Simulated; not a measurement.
Effect of the nuclear size on neutral berkelium, [Rn] 5f9 7s2. Method: Dirac Kohn-Sham, BLYP, spin-unpolarised, spherical densities, finite nucleus; open shells are shared between the two j in proportion to 2j + 1; Fermi nuclear charge, rms radius 5.82 fm; computed with a radial shooting solver on a logarithmic mesh with Libxc functionals. The rms radius is varied about that value; shifts are against it.

rms radius (fm)  total energy shift (eV)  density at nucleus (e/bohr^3)  1s1/2 shift (meV)  2s1/2 shift (meV)  6s1/2 shift (meV)  6p1/2 shift (meV)  7s1/2 shift (meV)  5f7/2 shift (meV)  7p1/2 (empty) shift (meV)
4.7395                              -203                      1.079e+07             -77200             -13800              -44.6              0.313              -2.12               6.24                       1.17
5.5187                             -57.4                       9.78e+06             -21800              -3890              -12.6              0.085             -0.600               1.77                      0.332
5.8153                                 0                      9.456e+06              0.000              0.000              0.000              0.000              0.000              0.000                      0.000
6.2863                              93.3                      8.994e+06              35500               6320               20.5             -0.133              0.975              -2.87                     -0.539
7.1586                               273                       8.27e+06             104000              18500               59.8             -0.368               2.85              -8.40                      -1.57

Slopes of the eigenvalues against <r^2> in GHz/fm^2, as finite differences over the two radii next to the reference (eigenvalue slopes, not the field-shift constants of lines): 1s1/2 1530000, 2s1/2 273000, 6s1/2 883, 6p1/2 -5.80, 7s1/2 42.0, 5f7/2 -124, 7p1/2 (empty) -23.2.

Cost: 5 timed runs behind this took 0.16 to 0.17 s of wall time each (median 0.16 s), on one thread (processor not recorded).
